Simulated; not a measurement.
Reactions of CH₆GeOSi (`O[CH]1[SiH2][GeH2]1`).

Isolated molecules relaxed with PBE0-D4/def2-TZVP; ΔE leaves out vibrations. CCSD(T)/CBS is the MP2 limit (def2-TZVPP, def2-QZVPP) plus CCSD(T) − MP2 in def2-TZVPP, frozen cores. This one scheme is used for every species, atoms too. No spin–orbit coupling; open shells (•) take unrestricted orbitals. Spin–orbit coupling would lower the free atoms: a little for C, O, Si; clearly for Ge. Bonds to Ge are less sure, by a few kJ/mol each and by 10 to 20 or more in all where they break to atoms, as the def2 sets lack core-valence functions. Scalar relativity is left out up to krypton. One conformer a species, not always the lowest.

```csv
reaction,CCSD(T)/CBS(def2) (kJ/mol)
`O[CH]1[SiH2][GeH2]1` + NH₃ → `N[CH]1[SiH2][GeH2]1` + H₂O,-28
`O[CH]1[SiH2][GeH2]1` → `O=[CH][GeH2][SiH3]`,-76
`O[CH]1[SiH2][GeH2]1` → C• + Ge• + 6 H• + O• + Si•,3138
`O[CH]1[SiH2][GeH2]1` + H₂ → `[CH2]1[SiH2][GeH2]1` + H₂O,?
`O[CH]1[SiH2][GeH2]1` → `[SiH3][CH]1[O][GeH2]1`,-32
```

(1) Fill in the missing values. (An estimate is asked.)

Largest T1 diagnostic: 0.015, for `O=[CH][GeH2][SiH3]`.

Results:

(1) The calculation gave: `O[CH]1[SiH2][GeH2]1` + H₂ → `[CH2]1[SiH2][GeH2]1` + H₂O: -143.5 kJ/mol.

Wall times of runs on species here (2 to 11 atoms): CCSD(T)/def2-QZVPP single point (3 runs), 0.15 to 10 s each on 2 threads; CCSD(T)/def2-TZVPP single point (8 runs), 0.1 s to 2.4 min each on 2 to 4 threads. They ran on various AMD EPYC and Arm Neoverse processors (where recorded). Some hosts were shared, so the times are rough. The program was a development build.
